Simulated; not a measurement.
At I, configuration [Xe] 4f14 5d10 6s1 6p6 (not the ground configuration).

Calculated with a radial shooting solver on a logarithmic mesh with Libxc functionals: scalar-relativistic Kohn-Sham, SOGGA, spin-polarised, spherical densities, finite nucleus; open shells are filled with parallel spins first (spin-orbit coupling, left out, can overturn this in heavy ions); Fermi nuclear charge, rms radius 5.5391 fm.

Energy parts (hartree):
total: -22852.8806
kinetic: 26086.9978
electron-nucleus: -57247.8008
Hartree: 8712.3092
exchange-correlation: -404.3869

Orbitals (lengths in bohr, moments of r in powers of bohr; <r^-3> diverges for s and p1/2; r(90%) holds 90 % of the orbital's charge):
orbital,occ.,eigenvalue (hartree),<1/r>,r(90%),<r^-3>
1s up,1,-3521.553,107.2,0.0281,-
1s down,1,-3521.552,107.2,0.0281,-
2s up,1,-638.5473,25.20,0.100,-
2s down,1,-638.5465,25.20,0.100,-
2p up,3,-543.4145,21.86,0.0961,34160
2p down,3,-543.4137,21.86,0.0961,34160
3s up,1,-155.8409,9.334,0.244,-
3s down,1,-155.8400,9.334,0.244,-
3p up,3,-128.8364,8.371,0.252,8033
3p down,3,-128.8355,8.371,0.252,8033
3d up,5,-102.4730,7.833,0.237,952.3
3d down,5,-102.4721,7.833,0.237,952.3
4s up,1,-36.73546,4.039,0.520,-
4s down,1,-36.73402,4.039,0.520,-
4p up,3,-27.88648,3.612,0.562,2018
4p down,3,-27.88487,3.612,0.562,2018
4d up,5,-18.01306,3.255,0.604,213.7
4d down,5,-18.01122,3.255,0.604,213.7
4f up,7,-7.20880,2.883,0.657,45.00
4f down,7,-7.20683,2.883,0.657,45.00
5s up,1,-6.90728,1.742,1.12,-
5s down,1,-6.90374,1.742,1.12,-
5p up,3,-4.35211,1.499,1.28,410.1
5p down,3,-4.34736,1.500,1.28,410.7
5d up,5,-1.51452,1.171,1.67,31.00
5d down,5,-1.50331,1.175,1.66,31.23
6s up,1,-0.75775,0.6687,2.79,-
6s down,0,-0.73002,0.6662,2.82,-
6p up,3,-0.27548,0.4995,3.79,42.86
6p down,3,-0.25609,0.4900,3.88,40.75

The highest occupied level is 6p down at -6.969 eV. The configuration is held as typed, so some empty levels lie below it. Summed over all electrons, <r^2> = 77.73 bohr^2, which gives a Langevin (diamagnetic) susceptibility term of -61.6 x 10^-6 cm^3/mol. The spin density at the nucleus is 486.5 e/bohr^3 (1s 1.4, 2s 0.5, 3s 0.2, 4s -0.1, 5s -0.2, 6s 484.9). Spin moment in Bohr magnetons: 1. The electron density at the nucleus is 3.801e+06 e/bohr^3 (large components only). The density falls to 0.001 e/bohr^3 at r = 4.67 bohr.

The run behind this needed 0.43 s on one thread (processor not recorded).
